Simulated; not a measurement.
Q: Charge is removed step by step from the 2s level of Be, starting from [He] 2s2. Level of theory: non-relativistic Kohn-Sham, r2SCAN, spin-unpolarised, spherical densities, point nucleus; meta-GGA in the generalised Kohn-Sham scheme (a radial shooting solver on a logarithmic mesh with Libxc functionals). At the starting occupation the eigenvalue is -5.746 eV. Estimate the energy to remove one whole electron from this level, the eigenvalue at the end, and how far E(n) bends from a straight line.

A: Delta-SCF 9.606 eV; final eigenvalue -13.639 eV; the deviation from the straight line is -0.990 eV at 0.5 electron removed, the largest on the grid computed. Slater's transition state (half an electron removed) gives 9.561 eV. Integrating minus the eigenvalue over the occupation (Janak's theorem) gives 9.606 eV. The mean slope of the eigenvalue, de/dn, is 7.89 eV per electron. Ionisation energy of Be in the NIST Atomic Spectra Database: 9.323 eV (measured).

Beside tabulated values, note that spin-unpolarised runs miss the spin-polarisation part of the exchange energy of open shells.

Run times: 5 timed runs behind this took 0.05 to 0.06 s of wall time each (median 0.05 s), on one thread (processor not recorded).
